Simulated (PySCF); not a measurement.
CsF, charge -1, doublet, at the geometry of the source list (a state made from the parent by changing its charge; the spin is typed, not shown lowest) (core potentials on Cs); B3LYP/def2-TZVP, ddCOSMO(toluene) (PySCF).

The PySCF input:
```python
from pyscf import gto, scf, dft, solvent

mol = gto.Mole()
mol.atom = '''
    Cs   -0.598000   -0.529900   -0.836400
    F     0.598000    0.529900    0.836400
'''
mol.basis = 'def2-tzvp'
mol.ecp = {'Cs': 'def2-tzvp'}
mol.charge = -1
mol.spin = 1
mol.verbose = 4
mol.build()

mf = dft.UKS(mol)
mf.xc = 'b3lyp'
mf = mf.ddCOSMO()
mf.with_solvent.eps = 2.3741
mf.kernel()
```

Task: Write the output that PySCF gives for this input, abridged.

Result: 
```
PySCF version 2.14.0

[INPUT] verbose = 4
[INPUT] num. atoms = 2
[INPUT] num. electrons = 19
[INPUT] charge = -1
[INPUT] spin (= nelec alpha-beta = 2S) = 1
[INPUT] symmetry False subgroup None
[INPUT] Mole.unit = angstrom
[INPUT] Symbol           X                Y                Z      unit          X                Y                Z       unit  Magmom
[INPUT]  1 Cs    -0.598000000000  -0.529900000000  -0.836400000000 AA   -1.130056222490  -1.001365873407  -1.580566930586 Bohr   0.0
[INPUT]  2 F      0.598000000000   0.529900000000   0.836400000000 AA    1.130056222490   1.001365873407   1.580566930586 Bohr   0.0

nuclear repulsion = 18.5282375109191
number of shells = 22
number of NR pGTOs = 86
number of NR cGTOs = 60
basis = def2-tzvp
ecp = {'Cs': 'def2-tzvp'}

******** <class 'pyscf.solvent._attach_solvent.ddCOSMOUKS'> ********
method = ddCOSMOUKS
initial guess = minao
damping factor = 0
level_shift factor = 0
DIIS = <class 'pyscf.scf.diis.CDIIS'>
diis_start_cycle = 1
diis_space = 8
diis_damp = 0
SCF conv_tol = 1e-09
SCF conv_tol_grad = None
SCF max_cycles = 50
direct_scf = True
direct_scf_tol = 1e-13
number electrons alpha = 10  beta = 9
XC library pyscf.dft.libxc version 7.1.2
    S. Lehtola, C. Steigemann, M. J. T. Oliveira, and M. A. L. Marques,  SoftwareX 7, 1–5 (2018)
XC functionals = b3lyp
    P. J. Stephens, F. J. Devlin, C. F. Chabalowski, and M. J. Frisch,  J. Phys. Chem. 98, 11623 (1994)
radial grids:
    Treutler-Ahlrichs [JCP 102, 346 (1995); DOI:10.1063/1.469408] (M4) radial grids

becke partition: Becke, JCP 88, 2547 (1988); DOI:10.1063/1.454033
pruning grids: <function nwchem_prune>
grids dens level: 3
symmetrized grids: False
atomic radii adjust function: <function treutler_atomic_radii_adjust>
small_rho_cutoff = 0
******** <class 'pyscf.solvent.ddcosmo.ddCOSMO'> ********
lebedev_order = 17 (110 grids per sphere)
lmax = 6
eta = 0.1
eps = 2.3741
frozen = False
equilibrium_solvation = False
radial grids:
    Treutler-Ahlrichs [JCP 102, 346 (1995); DOI:10.1063/1.469408] (M4) radial grids

becke partition: Becke, JCP 88, 2547 (1988); DOI:10.1063/1.454033
pruning grids: <function nwchem_prune>
grids dens level: 3
symmetrized grids: False
atomic radii adjust function: <function treutler_atomic_radii_adjust>
Set gradient conv threshold to 3.16228e-05
tot grids = 37976
tot grids = 37970
ddCOSMO E_diel = -0.0351937375371439
Solvent Energy = -0.0351937375371439
init E= -116.665888439144

ddCOSMO E_diel = -0.0587565070536607
Solvent Energy = -0.0587565070536607
cycle= 1 E= -119.963337797277  delta_E= -3.3  |g|= 0.643  |ddm|= 1.73
ddCOSMO E_diel = -0.178705949272407
Solvent Energy = -0.178705949272407
cycle= 2 E= -115.527328838933  delta_E= 4.44  |g|= 2.93  |ddm|= 2.81
ddCOSMO E_diel = -0.0435871017631917
Solvent Energy = -0.0435871017631917
cycle= 3 E= -120.137563202393  delta_E= -4.61  |g|= 0.0977  |ddm|=  2.2
ddCOSMO E_diel = -0.038466401163137
Solvent Energy = -0.038466401163137
cycle= 4 E= -120.141373747519  delta_E= -0.00381  |g|= 0.0597  |ddm|= 0.327
ddCOSMO E_diel = -0.0380552453595956
Solvent Energy = -0.0380552453595956
cycle= 5 E= -120.142891706508  delta_E= -0.00152  |g|= 0.0128  |ddm|= 0.135
ddCOSMO E_diel = -0.0376127725400197
Solvent Energy = -0.0376127725400197
cycle= 6 E= -120.143073290676  delta_E= -0.000182  |g|= 0.00228  |ddm|= 0.064
ddCOSMO E_diel = -0.0372404071688271
Solvent Energy = -0.0372404071688271
cycle= 7 E= -120.143114073538  delta_E= -4.08e-05  |g|= 0.000779  |ddm|= 0.0445
ddCOSMO E_diel = -0.0371299907449413
Solvent Energy = -0.0371299907449413
cycle= 8 E= -120.143120541115  delta_E= -6.47e-06  |g|= 0.000293  |ddm|= 0.0146
ddCOSMO E_diel = -0.0370916632774504
Solvent Energy = -0.0370916632774504
cycle= 9 E= -120.143121544265  delta_E= -1e-06  |g|= 9.52e-05  |ddm|= 0.00556
ddCOSMO E_diel = -0.0370930606193841
Solvent Energy = -0.0370930606193841
cycle= 10 E= -120.143121630379  delta_E= -8.61e-08  |g|= 1.12e-05  |ddm|= 0.00219
ddCOSMO E_diel = -0.037094481076484
Solvent Energy = -0.037094481076484
cycle= 11 E= -120.143121631563  delta_E= -1.18e-09  |g|= 2.6e-06  |ddm|= 0.000367
ddCOSMO E_diel = -0.0370944538048228
Solvent Energy = -0.0370944538048228
cycle= 12 E= -120.143121631601  delta_E= -3.8e-11  |g|= 6.17e-07  |ddm|= 4.24e-05
ddCOSMO E_diel = -0.0370944241166932
Solvent Energy = -0.0370944241166932
Extra cycle  E= -120.143121631602  delta_E= -7.39e-13  |g|= 6.2e-07  |ddm|= 5.79e-06
converged SCF energy = -120.143121631602  <S^2> = 0.75004324  2S+1 = 2.0000432
```
